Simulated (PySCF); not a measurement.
C8H6N2.
Numbering: `[N:1]#[C:2][C@@:3]12[CH2:4][CH:5]=[CH:6][C@:7]1([C:8]#[N:9])[CH2:10]2` (hydrogens: H11, H12 on C4; H13 on C5; H14 on C6; H15, H16 on C10)

A PySCF run (density fitting, gas phase, GFN2-xTB geometry) gave HOMO -7.07 eV, LUMO -2.16 eV, dipole 6.54 D and E = -414.101 Eh.

Question: Which of these levels was it?
A. CAM-B3LYP/def2-SVPD
B. PBE0/pcSseg-1
C. wB97X-D/MINI
D. LDA/pcseg-1

Answer: D. It is LDA/pcseg-1. All candidates on this geometry:

```tsv
level and settings	kind	basis functions	SCF cycles	E (Eh)	HOMO (eV)	LUMO (eV)	dipole (D)
LDA/pcseg-1, energy threshold 1e-11 Eh	LDA	170	14	-414.1006	-7.07	-2.16	6.54
PBE0/pcSseg-1	global hybrid	200	15	-417.3395	-8.01	-0.94	6.62
CAM-B3LYP/def2-SVPD	range-separated hybrid	248	14	-417.3667	-9.32	0.14	6.74
wB97X-D/MINI	range-separated hybrid	56	13	-414.3926	-12.15	-0.89	5.50
```

The nearest other candidate, by the summed differences of HOMO and LUMO, is PBE0/pcSseg-1: its HOMO differs by -0.94 eV and its LUMO by +1.22 eV. wB97X-D ran without the empirical dispersion term, which would shift the total energy alone. Cycle counts include a coarse-grid stage where the run had one.

Wall times with 16 atoms in the input: wB97X-D/MINI NMR shielding, 13 s; LDA/pcseg-1 indirect spin-spin coupling, 37 s; PBE0/pcSseg-1 NMR shielding, 43 s; TDDFT CAM-B3LYP/def2-SVPD, 70 s. They ran on one thread of Intel Xeon Platinum 8488C (where recorded). This isn't a like-for-like benchmark. Some hosts were shared, so the times are rough.
